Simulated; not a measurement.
`BC(C)=O` + `N[SiH](F)F` → `BN[SiH](F)F` + acetaldehyde at 600 K and 1 bar (ligand exchange at a B–C bond).

Calculated with an electronic-structure code (gas phase, PBE0-D4/def2-TZVP geometries, no zero-point term in ΔE). CCSD(T)/CBS adds triple-zeta CCSD(T) − MP2 to the extrapolated MP2 energy (def2 sets, frozen cores). This one scheme is used for every species. Each species was taken in one conformer, which may not be the lowest. Close contacts that the SMILES don't draw, and that count in the energies: O···B 1.75 Å in `BC(C)=O`.

```
      species  CCSD(T)/CBS energy (Eh)  H − E (kJ/mol)  S (J/(mol·K))
    `BC(C)=O`               -179.04037           223.2          361.6
 `N[SiH](F)F`               -545.34917           153.9          375.0
`BN[SiH](F)F`               -570.77155           197.5          419.0
       `CC=O`               -153.66816           180.1          310.9
```

H − E and S are ideal-gas, rigid-rotor, harmonic terms from PBE0-D4/def2-TZVP, for one conformer and one mirror image of each species. 1 Eh = 2625.50 kJ/mol, R = 8.31446 J/(mol·K).

By hand: ΔE, ΔH, ΔS and ΔG.

ΔE = (-570.77155) + (-153.66816) − (-179.04037) − (-545.34917) = -0.05017 Eh = -131.7 kJ/mol. Δ(H − E) = 197.5 + 180.1 − 223.2 − 153.9 = 0.5, so ΔH = -131.2 kJ/mol. ΔS = 419.0 + 310.9 − 361.6 − 375.0 = -6.7 J/(mol·K). ΔG = -131.2 − 600 × (-6.7)/1000 = -127.2 kJ/mol.

By hand: the equilibrium constant, and the temperature at which ΔG would vanish if ΔH and ΔS stayed fixed.

log₁₀ K = −ΔG/(RT ln 10) = 11.1. ΔG = 0 at ΔH/ΔS = 19582 K, far beyond where these terms or the molecules hold.

The number of gas molecules stays the same, so ΔS is small and ΔH decides. A doubt of 5 kJ/mol in ΔE shifts log₁₀ K by 0.4 here. Other conformers and mirror images would add mixing entropy, several J/(mol·K) or more a flexible species. Modes under 60 cm⁻¹, often nearly free rotors, make the harmonic entropy too high. These are equilibria of isolated gas molecules and say nothing of rates. Largest T1 diagnostic: 0.017 (customary marks: 0.02 for closed shells, 0.045 for open ones).

Wall-clock times of runs on species here (7 to 9 atoms): PBE0-D4/def2-TZVP relaxation (4 runs), 12 to 32 s each; PBE0-D4/def2-TZVP vibrational analysis (4 runs), 21 s to 2.2 min each. They ran on 2 to 4 threads of various AMD EPYC, Arm Neoverse and Intel Xeon processors. The hosts were shared, so the times are rough. The program was a development build.
